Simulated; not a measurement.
## Redistribution: C2H3Br3 + CH3F → C2H4Br2 + CH2BrF

Species: C2H3Br3 (1,1,1-tribromoethane) `CC(Br)(Br)Br`, singlet; CH3F (fluoromethane) `CF`, singlet; C2H4Br2 (1,1-dibromoethane) `CC(Br)Br`, singlet; CH2BrF (bromofluoromethane) `FCBr`, singlet. The partners trade Br for H; both sit on C, so the bond types are kept.

Shapes, held fixed at every level: PBE0-D4/def2-TZVP. Programs: an electronic-structure code. The zero-point and thermal change to 298 K, harmonic and unscaled (PBE0-D4/def2-TZVP), is +2.7 kJ/mol.

```
              level                    kind  ΔH(298 K) (kJ/mol)  less CCSD(T)/def2-TZVPP
        HF/def2-SVP            Hartree–Fock               -42.3                    -18.9
      HF/def2-TZVPP            Hartree–Fock               -46.4                    -23.0
   SPW92/def2-TZVPP                     LDA               -27.2                     -3.8
BHLYP-D4/def2-TZVPP           global hybrid               -28.5                     -5.1
 wB97M-V/def2-TZVPP  range-separated hybrid               -27.2                     -3.8
     MP2/def2-TZVPP     perturbation theory               -12.9                    +10.5
 CCSD(T)/def2-TZVPP   coupled cluster or CI               -23.4                      0.0
```

The highest level, CCSD(T)/def2-TZVPP, gives ΔH(298 K) = -23.4 kJ/mol; the levels span -46.4 to -12.9. The column of differences is taken from that level and isn't an error. No measured value is set beside it here. Relativity is left out for Br. Outer-core shells of Br are correlated, in sets that cover them unevenly.

Run times: 24 timed runs behind this (inputs of 5 to 8 atoms) took 0.25 s to 2.3 min of wall time each (median 4.1 s), on 2 to 4 threads of AMD EPYC 7R13 or Arm Neoverse V2 (where recorded), plus one NVIDIA H100 GPU for 3 of the runs. Some hosts and some GPUs were shared, and the program was a development build.
